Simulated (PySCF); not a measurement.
bromo-dichloro-fluoromethane (CBrCl2F), SMILES FC(Cl)(Cl)Br. Heavy atoms are numbered as in [F:1][C:2]([Cl:3])([Cl:4])[Br:5].

Geometry optimised at PBE0-D3(BJ)/def2-SVP.

Calculation: PBE/def2-TZVP (PySCF).

ESP charges are fitted to the potential on shells at 1.4 to 2.0 van der Waals radii. Atomic charges (e), one atom of each kind:

```
atom  Löwdin  Mulliken  ESP fit    IAO  meta-Löwdin
----  ------  --------  -------  -----  -----------
F1      0.23     -0.07     0.15  -0.22            ?
C2     -1.27      0.15    -0.56   0.20            ?
Cl3     0.38     -0.03     0.15   0.00            ?
Br5     0.29     -0.03     0.12   0.02            ?
```

Task: Some entries are withheld; supply them. (The exact figures need the calculation; the answer reports its results.)

Result: 
- F1, meta-Löwdin: -0.20
- C2, meta-Löwdin: 0.25
- Cl3, meta-Löwdin: -0.02
- Br5, meta-Löwdin: -0.01

Computed Mayer and Wiberg (Löwdin basis) orders of the bonds:
```csv
bond,Mayer,Wiberg
F1–C2,1.17,1.87
C2–Cl3,1.18,1.73
C2–Cl4,1.18,1.73
C2–Br5,1.10,1.60
```
